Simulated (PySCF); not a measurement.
Cl3OSi, SMILES [O][Si](Cl)(Cl)Cl (connectivity only; charge and spin as stated), charge -1, multiplicity 1. Heavy atoms are numbered as in [O:1][Si:2]([Cl:3])([Cl:4])[Cl:5].

Geometry optimised at B3LYP-D3(BJ)/def2-SVPD. The multiplicity is an assumed one; other spin states were not compared. The isomer is the one that the SMILES or the coordinates give; other isomers of the formula were not compared.

Calculation: PBE/def2-SVPD run with PySCF.

Mulliken values depend strongly on the basis, most of all with diffuse functions as here. ESP charges are fitted to the potential on shells at 1.4 to 2.0 van der Waals radii. Atomic charges (e), one atom of each kind:

```csv
atom,meta-Löwdin,Mulliken,ESP fit,IAO
O1,-0.85,-0.90,-0.64,-0.89
Si2,1.03,1.69,0.53,1.10
Cl3,-0.39,-0.60,-0.30,-0.40
```
